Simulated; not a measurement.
Isolated molecules relaxed with PBE0-D4/def2-TZVP; ΔE leaves out vibrations. CBS: MP2 limit from def2 TZ/QZ plus the TZ coupled-cluster correction, frozen cores. DFT in def2-TZVPP. B3LYP here is the variant with VWN-RPA as its local correlation; programs differ in this. For Br outer-core shells are correlated without core-valence functions, which leaves a few kJ/mol of doubt a bond. Scalar relativity is left out up to krypton. One conformer a species, not always the lowest. Close contacts that the SMILES don't draw, and that count in the energies: Br···B 2.46 Å in `CBC(Cl)Br`.

Consider the redistribution: `C[CH2][Al]([F])[Br]` + `CBC([SiH3])Cl` → `C[CH2][Al]([F])[SiH3]` + `CBC(Cl)Br`.

```tsv
level	ΔE (kJ/mol)
r2SCAN-D4	211.3
PBE0-D4	203.8
B3LYP-D4	210.4
PBE	187.2
r2SCAN	211.0
PBE0	203.3
MP2/def2-TZVPP	220.5
MP2/def2-QZVPP	223.9
```

**Question.** What does CCSD(T)/CBS give? (An estimate is asked.)

**Answer.** Computed: +216.4 kJ/mol. The listed levels differ from it by -5.1, -12.6, -6.0, -29.2, -5.4, -13.1, 4.1, 7.5 kJ/mol.

Largest T1 diagnostic among the species: 0.012.

In def2-TZVPP, CCSD(T) changes the Hartree–Fock value by −34.5 kJ/mol (the triples alone add −6.1 kJ/mol) and MP2 changes it by −25.1 kJ/mol. From PBE to PBE0 (25 % exact exchange), in def2-TZVPP and without D4, ΔE moves by +16.0 kJ/mol.

CCSD(T)/CBS has its own doubt, a few kJ/mol and more with outer-core shells, so smaller differences from it don't rank the levels.

Wall times of runs on species here (10 to 13 atoms): PBE0-D4/def2-TZVPP single point (4 runs), 3.2 to 4.3 s each; r2SCAN-D4/def2-TZVPP single point (4 runs), 5.5 to 6.5 s each; PBE0-D4/def2-TZVP relaxation (4 runs), 40 to 87 s each; CCSD(T)/def2-TZVPP single point (4 runs), 3.7 to 4.5 min each. They ran on 4 threads of Arm Neoverse V1 or Arm Neoverse V2. The hosts were shared with other jobs. The program was a development build.
